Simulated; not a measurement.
Species: Ra2+. Configuration: [Rn] (the NIST ground configuration). Calculated with a radial shooting solver on a logarithmic mesh with Libxc functionals: non-relativistic Kohn-Sham, PBE, spin-polarised, spherical densities, point nucleus; relativity is left out, which matters for an element this heavy.

Normalised radial functions P(r) = r R(r), r in bohr:

```
   r/bohr * 5d (the largest magnitude, 1.03, reaches the edge; | marks zero)
 0.001402                             *
 0.002176                             *
 0.003406                             *
 0.005332                             *
 0.008345                             *
  0.01296                             *
  0.02028                             |*
  0.03174                             |  *
  0.04968                             |      *
  0.07714                             |          *
   0.1207                             |         *
    0.189                         *   |
   0.2958            *                |
   0.4593                            *|
   0.7189                             |                          *
    1.125                             |                         *
    1.761                             |        *
    2.734                             |*
     4.28                             *
    6.699                             *
```

5d: eigenvalue -88.091 eV, 2 radial nodes at r = 0.169, 0.464 bohr, <r> = 0.984 bohr, 90 % of the charge inside 1.44 bohr.

Time and hardware: the calculation behind this took 0.45 s of wall time on one thread of Arm Neoverse N1. The host was shared with other jobs.
